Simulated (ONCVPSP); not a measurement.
## Pseudopotentials across the periodic table

Generated with ld1.x 7.5 (TM, RRKJ, ultrasoft, PAW), atompaw 4.2 or ONCVPSP 4.0.1. The cutoff is in Ry: for ld1.x and atompaw files where the sum of valence levels is converged to 10 mRy in a Bessel basis, for ONCV files where the hardest occupied wave has 1 mHa per electron of residual kinetic energy. The error is the largest all-electron minus pseudo excitation energy over each file’s own four to seven test configurations (ionisations up to +4, promotions, holes and added fractions of an electron), all of which were solved. The labels leave out finer settings (local radius, basis sizes, second energies), which also bear on the numbers. Spin-polarised tests are not counted. The rows are a selection from randomly drawn settings: files with unsolved tests, undetermined cutoffs or missed reference levels are left out.

A true bound ghost makes a file unfit for plane-wave use even where its test errors are small: the radial tests pick states by their node count and pass the ghost by.

| element | potential | cutoff (Ry) | largest error (meV) | bound ghosts |
| --- | --- | --- | --- | --- |
| C | ONCV, PBE, non-relativistic, rc 1.25/1.75/1.85 (spd), local smoothed, core correction yes, reference 2s2 2p2, qcut 5.8/9/5.7, projectors 1/2/2 | 41 | +367 | none |
| V | ONCV, PBE, scalar-relativistic, rc 1.50/1.60/2.20/1.70 (spdf), local smoothed, core correction yes, reference 3s2 3p6 3d3 4s1.75 4p0.25, qcut 7.5/9/7.2/7.3, projectors 2/2/2/2 | 48 | +177 | none |
| Cr | ONCV, LDA (Perdew-Zunger), scalar-relativistic, rc 1.30/0.85/1.10 (spd), local smoothed, core correction no, reference 3s2 3p6 3d5 4s0.5, qcut 8/11.4/10.1, projectors 2/1/2 | 163 | +5.7 | none |
| As | ONCV, PBEsol, scalar-relativistic, rc 0.95/1.15/0.70 (spd), local smoothed, core correction yes, reference 3s2 3p6 3d10 4s2 4p3, qcut 12.6/15.1/20.1, projectors 2/2/2 | 370 | -4.7 | none |
| Cs | ONCV, LDA (Perdew-Wang 92), scalar-relativistic, rc 2.70/3.40/3.00 (spd), local smoothed, core correction yes, reference 5s2 5p6 6s1, qcut 4.5/4.9/3.1, projectors 2/2/2 | 13 | -25 | none |
| W | ONCV, BLYP, fully relativistic, rc 1.25/1.35/2.25 (spd), local smoothed, core correction yes, reference 5s2 5p6 5d4, qcut 4.9/5.3/7, projectors 2/1/1 | 249 | -92 | s, p3/2, p1/2 |
| Bk | ONCV, PBE, fully relativistic, rc 2.20/1.60/1.75/1.60 (spdf), local smoothed, core correction yes, reference 5f9 6s2 6p6 7s0.5, qcut 4.2/4.1/6.3/9.5, projectors 2/2/2/1 | 104 | -5.5 | s, p3/2 |

(1) Fill in the row for Gd: ONCV, PW91, scalar-relativistic, rc 2.25/1.85/2.05/0.70 (spdf), local f, core correction no, reference 4f7 5s2 5p6 5d1, qcut 4/7.1/4.9/17.1, projectors 1/2/2/0.

(2) Fill in the row for Cm: ONCV, LDA (Perdew-Wang 92), fully relativistic, rc 2.45/1.75/3.75/1.15 (spdf), local smoothed, core correction yes, reference 5f7 6s2 6p6 6d1 7s0.5, qcut 5.9/4.8/4.9/8.7, projectors 2/2/2/1.

Results:

(1) cutoff 791 Ry, largest error +1020 meV, bound ghosts: s, p, d.

(2) cutoff 296 Ry, largest error -1.0 meV, bound ghosts: s, p3/2, d5/2, p1/2, d3/2.

Timing: 9 timed runs behind this needed 2.8 to 12 s of wall time each (median 7.2 s), on one thread (processor not recorded).
